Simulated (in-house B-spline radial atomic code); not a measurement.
The outermost shell (largest non-relativistic mean radius) with and without relativity; Dirac values are averaged over j. Computed with a radial B-spline atomic code at the basis-set limit: non-relativistic Hartree-Fock and Dirac-Hartree-Fock, averages of the configuration (point nuclei without relativity, finite nuclei with it).

```csv
ion,configuration,outermost shell,radius non-relativistic (bohr),radius Dirac (bohr),radius change (%),level non-relativistic (eV),level Dirac (eV),spin-orbit splitting (eV)
P3+,[Ne] 3s2,3s,1.6962,1.6919,-0.24786,-49.883,-50.003,-
Ge3+,[Ar] 3d10 4s1,4s,1.9234,1.8963,-1.4096,-44.074,-44.728,-
As3+,[Ar] 3d10 4s2,4s,1.8099,1.7841,-1.4277,-47.388,-48.099,-
Ru3+,[Kr] 4d5,?,?,?,?,?,?,?
Ir3+,[Xe] 4f14 5d6,5d,1.5136,1.5357,1.4606,-44.378,-43.038,1.4092
Bi3+,[Xe] 4f14 5d10 6s2,6s,2.2927,2.058,-10.238,-37.986,-42.96,-
Es3+,[Rn] 5f10,?,?,?,?,?,?,?
Bh3+,[Rn] 5f14 6d4,6d,1.8446,1.8998,2.9959,-37.711,-35.572,1.7705
```

(1) Fill in the row of Ru3+.

(2) Fill in the row of Es3+.

## Answers

(1) outermost shell: 4d; radius non-relativistic (bohr): 1.4221; radius Dirac (bohr): 1.4337; radius change (%): 0.81431; level non-relativistic (eV): -44.656; level Dirac (eV): -44.073; spin-orbit splitting (eV): 0.40289.

(2) outermost shell: 6p; radius non-relativistic (bohr): 1.6844; radius Dirac (bohr): 1.5626; radius change (%): -7.2324; level non-relativistic (eV): -54.608; level Dirac (eV): -60.264; spin-orbit splitting (eV): 16.274.

Timing: 16 timed runs behind this needed 0.03 to 2.2 s of wall time each (median 0.47 s), on one thread (processor not recorded).
